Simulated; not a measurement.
Reactions of CH₄MgS₂ (`C[S][Mg][SH]`).

Calculated with an electronic-structure code (gas phase, PBE0-D4/def2-TZVP geometries, no zero-point term in ΔE). CCSD(T)/CBS is the MP2 limit (def2-TZVPP, def2-QZVPP) plus CCSD(T) − MP2 in def2-TZVPP, frozen cores. This one scheme is used for every species, atoms too. No spin–orbit coupling; open shells (•) take unrestricted orbitals. Spin–orbit coupling would lower the free atoms: a little for C, S. Elements past krypton have def2 core potentials. For Mg, Te outer-core shells are correlated without core-valence functions, so the limit isn't a true one: a few kJ/mol of doubt a bond, and 10 to 20 or more in all where bonds break to atoms. One conformer a species, not always the lowest.

(1) Order these by ΔE at CCSD(T)/CBS, lowest first. (An estimate is asked.)
A. `C[S][Mg][SH]` + HCl → `C[S][Mg][Cl]` + H₂S
B. `C[S][Mg][SH]` + `N[SiH]([SiH3])O[SiH3]` → `C[S][Mg][O][SiH3]` + `N[SiH]([SiH3])S`
C. `C[S][Mg][SH]` + H₂S → `[SH][Mg][SH]` + CH₃SH
D. `C[S][Mg][SH]` → C• + 4 H• + Mg (atom) + 2 S•
E. `C[S][Mg][SH]` + `OB[TeH]` → `[OH][Mg][SH]` + `CSB[TeH]`
F. `C[S][Mg][SH]` → `[CH2]` (triplet) + `[SH][Mg][SH]`
G. `C[S][Mg][SH]` + H₂O → `[OH][Mg][SH]` + CH₃SH

Largest T1 diagnostic: 0.013, for `CSB[TeH]`.

## Answers

(1) A (-0.69 eV), C (-0.19 eV), G (-0.04 eV), E (+0.20 eV), B (+0.32 eV), F (+4.18 eV), D (+25.95 eV).

Wall-clock times of runs on species here: PBE0-D4/def2-TZVP vibrational analysis (12 runs), 0.8 s to 2.8 min each. They ran on 2 to 4 threads of various AMD EPYC, Arm Neoverse and Intel Xeon processors (where recorded), plus one NVIDIA H100 GPU for one of the runs. Some shared hosts and GPUs; development build.
